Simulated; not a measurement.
Basis-set extrapolation for C₇H₁₄N₂ (`C/N=C(C)/C=C(/C)NC`) (PBE0-D4/def2-TZVP geometry, frozen core, the Gaussian-basis code of the program). Multiplicity 1, RHF reference.

```
                      def2-TZVPP   def2-QZVPP
                 HF  -382.234741  -382.252338
    MP2 correlation    -1.603882    -1.706773
CCSD(T) correlation    -1.743223      not run
```

Energies in hartree. Use E(X) = E(∞) + A·exp(−7.88·√X) for Hartree–Fock and E(X) = E(∞) + B·X^(−2.97) for correlation, with X = 3 and 4, and add CCSD(T) minus MP2 of the smaller set to the MP2 limit.

Question: What is the CCSD(T) energy at the basis-set limit?

Answer: HF limit: -382.252338 + (-0.017597) × 0.13774 = -382.25476. MP2 limit: -1.706773 + (-0.102891) × 0.74074 = -1.78299. Higher-order term: -1.743223 − (-1.603882) = -0.13934. Total: -384.17709 hartree, 522.8 kJ/mol below CCSD(T)/def2-TZVPP.

Wall-clock times of runs on this molecule (23 atoms): PBE0-D4/def2-TZVPP single point, 2.3 s; CCSD(T)/def2-TZVPP single point, 29 s. They ran on one NVIDIA H100 GPU, with 4 threads of AMD EPYC 7R13. The hosts and some GPUs were shared with other jobs. The program was a development build.
